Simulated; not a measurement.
The numbers below are computed, except where a source is named.
Coulomb parameter of the 5f shell of the uranium ion U2+ in the model configuration [Rn] 5f2 6d2, as a second difference U = [E(n + 0.5) + E(n - 0.5) - 2 E(n)] / (0.5)^2 with all orbitals relaxed. "Bare": the charge of the atom changes with n. "Screened": the 6d shell takes up the change at fixed total charge, which measures U(5f,5f) + U(6d,6d) - 2 U(5f,6d). Level of theory: scalar-relativistic Kohn-Sham, PBE, spin-unpolarised, spherical densities, finite nucleus; Fermi nuclear charge, rms radius 5.8571 fm (a radial shooting solver on a logarithmic mesh with Libxc functionals).

case	configuration	E - E(n) (eV)
start	[Rn] 5f2 6d2	0.000
bare +0.5	[Rn] 5f2.5 6d2	-8.324
bare -0.5	[Rn] 5f1.5 6d2	11.451
screened +0.5	[Rn] 5f2.5 6d1.5	-1.886
screened -0.5	[Rn] 5f1.5 6d2.5	2.445

U(bare) = 12.509 eV, U(screened by 6d) = 2.238 eV, against the Slater integral F0(5f,5f) = 18.000 eV with frozen orbitals.

Run times: 5 timed runs behind this needed 0.25 to 0.35 s of wall time each (median 0.29 s), on one thread (processor not recorded).
